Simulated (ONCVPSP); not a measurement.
**Pseudopotential generation for Np: ONCV, PBE, scalar-relativistic.**

ONCVPSP 4.0.1 was run on this input:

```
# ATOM AND REFERENCE CONFIGURATION
# atsym  z   nc   nv     iexc    psfile
  Np 93.00   13    5        4      upf
#
#   n    l    f
    1    0    2.00
    2    0    2.00
    2    1    6.00
    3    0    2.00
    3    1    6.00
    3    2   10.00
    4    0    2.00
    4    1    6.00
    4    2   10.00
    4    3   14.00
    5    0    2.00
    5    1    6.00
    5    2   10.00
    5    3    4.00
    6    0    2.00
    6    1    6.00
    6    2    1.50
    7    0    1.50
#
# PSEUDOPOTENTIAL AND OPTIMIZATION
# lmax
    3
#
#   l,   rc,      ep,       ncon, nbas, qcut
    0    2.45    0.00    4    7    4.70
    1    2.45    0.00    3    7    7.20
    2    3.85    0.00    4    8    3.80
    3    1.70    0.00    4    7   11.60
#
# LOCAL POTENTIAL
# lloc, lpopt,  rc(5),   dvloc0
    3    5    1.70    0.00
#
# VANDERBILT-KLEINMAN-BYLANDER PROJECTORs
# l, nproj, debl
    0    2    3.50
    1    2    3.40
    2    2    3.70
    3    0    4.00
#
# MODEL CORE CHARGE
# icmod, fcfact, rcfact
    0    0.00    0.00
#
# LOG DERIVATIVE ANALYSIS
# epsh1, epsh2, depsh
   -3.00    5.00    0.02
#
# OUTPUT GRID
# rlmax, drl
    6.00    0.01
#
# TEST CONFIGURATIONS
# ncnf
    4
# nvcnf
#   n    l    f
    5
    5    3    4.00
    6    0    2.00
    6    1    6.00
    6    2    1.00
    7    0    2.00
#
    5
    5    3    4.00
    6    0    2.00
    6    1    6.00
    6    2    1.00
    7    0    1.00
#
    5
    5    3    4.00
    6    0    2.00
    6    1    6.00
    6    2    1.00
    7    0    0.00
#
    5
    5    3    3.00
    6    0    2.00
    6    1    6.00
    6    2    0.00
    7    0    0.00
#
```

Command:

```bash
oncvpsp.x < Np.dat > Np.out
```

The program printed (shortened: citation, most of the input echo, consistency checks and plot data are left out):

```
ONCVPSP  (Optimized Norm-Conservinng Vanderbilt PSeudopotential)
scalar-relativistic version 4.0.1

#   n    l    f        energy (Ha)
    1    0    2.00    -4.3816161E+03
    2    0    2.00    -8.2265681E+02
    2    1    6.00    -6.8028056E+02
    3    0    2.00    -2.0847012E+02
    3    1    6.00    -1.6907905E+02
    3    2   10.00    -1.3562071E+02
    4    0    2.00    -5.3497606E+01
    4    1    6.00    -4.0644513E+01
    4    2   10.00    -2.7950625E+01
    4    3   14.00    -1.4567581E+01
    5    0    2.00    -1.1965035E+01
    5    1    6.00    -7.9725739E+00
    5    2   10.00    -3.8303341E+00
    5    3    4.00    -1.4142712E-01
    6    0    2.00    -1.8192507E+00
    6    1    6.00    -8.6665191E-01
    6    2    1.50    -7.4457687E-02
    7    0    1.50    -1.5205297E-01

Reference configufation results
  iterations    28
  all-electron total energy (Ha)   -2.87672865D+04

Begin loop to  construct optimized pseudo wave functions
and semi-local pseudopoentials for all angular momenta

Calculating optimized projector #   1

 for l=   0

    Fraction of norm inside rc  0.973414
    Optimizing pswf for qcut=   4.69 a_B^-1,  ecut=  11.02 Ha
    Residual kinetic energy error=  1.31D-05 Ha

    Energy error per electron        Cutoff
         Ha          eV             Ha
         0.01000     0.27211        5.36
         0.00100     0.02721        8.07
         0.00010     0.00272        9.59
         0.00001     0.00027       12.43

Calculating optimized projector #   2

 for l=   0

    Fraction of norm inside rc  0.095086
    Optimizing pswf for qcut=   4.69 a_B^-1,  ecut=  11.02 Ha
    Residual kinetic energy error=  3.08D-05 Ha

    Energy error per electron        Cutoff
         Ha          eV             Ha
         0.01000     0.27211        3.00
         0.00100     0.02721        7.90
         0.00010     0.00272        9.99
         0.00001     0.00027       16.39

   Wellstate for l =  1  n =  9
     eigenvalue =   2.5333
     asymptotic potential =   3.0333
     half-point radius =  4.6799

Calculating optimized projector #   1

 for l=   1

    Fraction of norm inside rc  0.871973
    Optimizing pswf for qcut=   7.19 a_B^-1,  ecut=  25.87 Ha
    Residual kinetic energy error=  4.10D-09 Ha

    Energy error per electron        Cutoff
         Ha          eV             Ha
         0.01000     0.27211       10.49
         0.00100     0.02721       14.44
         0.00010     0.00272       17.54
         0.00001     0.00027       19.96

Calculating optimized projector #   2

 for l=   1

    Fraction of norm inside rc  0.148100
    Optimizing pswf for qcut=   7.19 a_B^-1,  ecut=  25.87 Ha
    Residual kinetic energy error=  1.30D-08 Ha

    Energy error per electron        Cutoff
         Ha          eV             Ha
         0.01000     0.27211       11.54
         0.00100     0.02721       15.64
         0.00010     0.00272       18.48
         0.00001     0.00027       20.94

   Wellstate for l =  2  n = 11
     eigenvalue =   3.6255
     asymptotic potential =   4.1255
     half-point radius =  6.5366

Calculating optimized projector #   1

 for l=   2

    Fraction of norm inside rc  0.708138
    Optimizing pswf for qcut=   3.80 a_B^-1,  ecut=   7.22 Ha
    Residual kinetic energy error=  4.76D-07 Ha

    Energy error per electron        Cutoff
         Ha          eV             Ha
         0.01000     0.27211        3.29
         0.00100     0.02721        4.55
         0.00010     0.00272        5.46
         0.00001     0.00027        6.43

Calculating optimized projector #   2

 for l=   2

    Fraction of norm inside rc  0.193407
    Optimizing pswf for qcut=   3.80 a_B^-1,  ecut=   7.22 Ha
    Residual kinetic energy error=  1.93D-04 Ha

    Energy error per electron        Cutoff
         Ha          eV             Ha
         0.01000     0.27211        5.62
         0.00100     0.02721        6.70
         0.00010     0.00272       11.87
         0.00001     0.00027       20.79

Calculating optimized projector #   1

 for l=   3

    Fraction of norm inside rc  0.743358
    Optimizing pswf for qcut=  11.61 a_B^-1,  ecut=  67.40 Ha
    Residual kinetic energy error=  5.02D-08 Ha

    Energy error per electron        Cutoff
         Ha          eV             Ha
         0.01000     0.27211       37.20
         0.00100     0.02721       44.99
         0.00010     0.00272       51.26
         0.00001     0.00027       56.14

Construct Vanderbilt / Kleinmman-Bylander projectors

B matrix Hermiticity error, ll=   0
   1   2    1.6408E-04

  Orthonormal projector coefficients  1.3661E+01  1.2260E+00

B matrix Hermiticity error, ll=   1
   1   2    3.2407E-04

  Orthonormal projector coefficients  1.2191E+01  1.2264E+00

B matrix Hermiticity error, ll=   2
   1   2    1.5925E-04

  Orthonormal projector coefficients  8.5902E+00  7.8701E-01

Pseudoatom total energy  -60.503179

Diagnostic tests using Vanderbilt-Kleinman-Bylander pseudopotentials
  1 or more projectors used as specified by nproj input data

   l    rcore       rmatch      e in        delta e   norm test  slope test

   0   2.4631284   2.5379143  -1.8192507   0.0000013   1.0001687   1.0001586
   0   2.4631284   2.5379143  -0.1520530   0.0000010   1.0000223   1.0000177

   1   2.4631284   2.5379143  -0.8666519  -0.0000038   1.0000280   1.0000291
   1   2.4631284   2.5379143   2.5333481   0.0000381   1.0001379   1.0001379

   2   3.8577635   3.9748935  -0.0744577  -0.0000001   1.0000139   1.0000155
   2   3.8577635   3.9748935   3.6255423   0.0000202   1.0002782   1.0002782

   3   1.7100556   1.7619766  -0.1414271   0.0000021   1.0000025   0.9999957

 Testing for bound ghosts
   n   l    E NL Schr. Eq   E Basis Diag.   E Cutoff

       0                       -5.738731     31.53  WARNING - GHOST(-)
   1   0       -1.819249       -1.819162     31.53
   2   0       -0.152052       -0.138876     31.53

   2   1       -0.866656       -0.866580     36.87

   3   2       -0.074458       -0.074153     23.15

 Testing for highly-localized positive-energy ghosts
       l    <radius>/rc     E Basis Diag.   E Cutoff

       1        0.221460        0.300012     36.87  WARNING - GHOST(+)

       2        0.242069        4.268200     23.15  WARNING - GHOST(+)

Test configuration 0

   n   l     f        eae           eps        diff
   1   0  2.0000-4381.61612239
   2   0  2.0000 -822.65680697
   2   1  6.0000 -680.28056241
   3   0  2.0000 -208.47012309
   3   1  6.0000 -169.07904517
   3   2 10.0000 -135.62071450
   4   0  2.0000  -53.49760611
   4   1  6.0000  -40.64451314
   4   2 10.0000  -27.95062521
   4   3 14.0000  -14.56758090
   5   0  2.0000  -11.96503535
   5   1  6.0000   -7.97257388
   5   2 10.0000   -3.83033406
   5   3  4.0000   -0.14142712   -0.14142500    2.12D-06
   6   0  2.0000   -1.81925066   -1.81924938    1.29D-06
   6   1  6.0000   -0.86665191   -0.86665569   -3.78D-06
   6   2  1.5000   -0.07445769   -0.07445778   -9.55D-08
   7   0  1.5000   -0.15205297   -0.15205195    1.02D-06

    Total energies and differences
      AE_ref= -2.87672865D+04  AE_tst= -2.87672865D+04  dif=  0.00D+00
      PS_ref= -6.05031791D+01  PS_tst= -6.05031791D+01  dif= -7.11D-14
      PSP excitation error=  7.11D-14

Test configuration 1

   n   l     f        eae           eps        diff
   1   0  2.0000-4381.63090390
   2   0  2.0000 -822.67236553
   2   1  6.0000 -680.29612581
   3   0  2.0000 -208.48534622
   3   1  6.0000 -169.09426325
   3   2 10.0000 -135.63601711
   4   0  2.0000  -53.51278466
   4   1  6.0000  -40.65970604
   4   2 10.0000  -27.96584049
   4   3 14.0000  -14.58276134
   5   0  2.0000  -11.98030873
   5   1  6.0000   -7.98796134
   5   2 10.0000   -3.84608723
   5   3  4.0000   -0.15698419   -0.15620075    7.83D-04
   6   0  2.0000   -1.83585275   -1.83480105    1.05D-03
   6   1  6.0000   -0.88170864   -0.88173665   -2.80D-05
   6   2  1.0000   -0.08316940   -0.08328391   -1.15D-04
   7   0  2.0000   -0.15818048   -0.15812914    5.13D-05

    Total energies and differences
      AE_ref= -2.87672865D+04  AE_tst= -2.87673246D+04  dif= -3.81D-02
      PS_ref= -6.05031791D+01  PS_tst= -6.05413069D+01  dif= -3.81D-02
      PSP excitation error=  5.71D-06

Test configuration 2

   n   l     f        eae           eps        diff
   1   0  2.0000-4381.85835401
   2   0  2.0000 -822.89883156
   2   1  6.0000 -680.52260873
   3   0  2.0000 -208.71143963
   3   1  6.0000 -169.32035813
   3   2 10.0000 -135.86209176
   4   0  2.0000  -53.73897273
   4   1  6.0000  -40.88589507
   4   2 10.0000  -28.19201030
   4   3 14.0000  -14.80889190
   5   0  2.0000  -12.20643579
   5   1  6.0000   -8.21412861
   5   2 10.0000   -4.07228934
   5   3  4.0000   -0.38282023   -0.38272996    9.03D-05
   6   0  2.0000   -2.06291739   -2.06227391    6.43D-04
   6   1  6.0000   -1.10859206   -1.10857885    1.32D-05
   6   2  1.0000   -0.29015956   -0.29013127    2.83D-05
   7   0  1.0000   -0.34711395   -0.34707807    3.59D-05

    Total energies and differences
      AE_ref= -2.87672865D+04  AE_tst= -2.87670741D+04  dif=  2.12D-01
      PS_ref= -6.05031791D+01  PS_tst= -6.02906871D+01  dif=  2.12D-01
      PSP excitation error= -9.35D-05

Test configuration 3

   n   l     f        eae           eps        diff
   1   0  2.0000-4382.12256016
   2   0  2.0000 -823.16167157
   2   1  6.0000 -680.78547106
   3   0  2.0000 -208.97361063
   3   1  6.0000 -169.58252759
   3   2 10.0000 -136.12425384
   4   0  2.0000  -54.00122133
   4   1  6.0000  -41.14813707
   4   2 10.0000  -28.45422147
   4   3 14.0000  -15.07103630
   5   0  2.0000  -12.46844415
   5   1  6.0000   -8.47615706
   5   2 10.0000   -4.33432583
   5   3  4.0000   -0.64332015   -0.64430199   -9.82D-04
   6   0  2.0000   -2.32545404   -2.32541394    4.01D-05
   6   1  6.0000   -1.36909392   -1.36907573    1.82D-05
   6   2  1.0000   -0.52595342   -0.52560095    3.52D-04

    Total energies and differences
      AE_ref= -2.87672865D+04  AE_tst= -2.87666238D+04  dif=  6.63D-01
      PS_ref= -6.05031791D+01  PS_tst= -5.98401221D+01  dif=  6.63D-01
      PSP excitation error= -3.23D-04

Test configuration 4

psatom: WARNING lschvkbb convergence error n,l,iter=   4   3   3
ea(ii),et,emin,emax -1.414250E-01 -1.555675E-01 -1.555675E-01 -1.555675E-01
run_config: WARNING for fully non-local PS atom, stg. 1
 WARNING no output for configuration 5
```

Note: ghosts flagged at negative energy: s at -156.2 eV; GHOST(+) flagged for p at 8.2 eV, d at 116.1 eV. A true bound ghost makes a file unfit for plane-wave use.

The run took about 6.5 s on one core of a shared server CPU.
